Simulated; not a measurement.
The numbers below are computed, except where a source is named.
Correlation energies from several functionals, in hartree. Species: Sn20+ [Ar] 3d10 4s2; Al2+ [Ne] 3s1; Po4+ [Hg]. Code: a radial shooting solver on a logarithmic mesh with Libxc functionals. Model: non-relativistic Kohn-Sham, exchange-only LDA, spin-polarised, spherical densities, point nucleus. Every spin shell is full or empty, so the densities are truly spherical. Functionals are evaluated on that one density, not self-consistently.

functional    Sn20+      Al2+     Po4+
PW92        -3.3556  -0.87597  -8.5809
PZ          -3.3602  -0.87283  -8.5894
Chachiyo    -3.3237  -0.86023  -8.4913
PBE         -1.6417  -0.39128  -5.0395
PBEsol      -1.8879  -0.46330  -5.6372
PW91        -1.8285  -0.43332  -5.4111
AM05        -3.1106  -0.78982  -8.0957
OP (B88)    -1.5964  -0.43103  -4.3586
TPSS        -1.6459  -0.39273  -5.0379
revTPSS     -1.6610  -0.40267  -5.0767
B95         -2.1872  -0.46147  -6.3001
Tao-Mo      -1.5811  -0.35349  -4.9319

Time and hardware: 3 timed runs behind this took 0.09 to 0.26 s of wall time each, on one thread (processor not recorded).
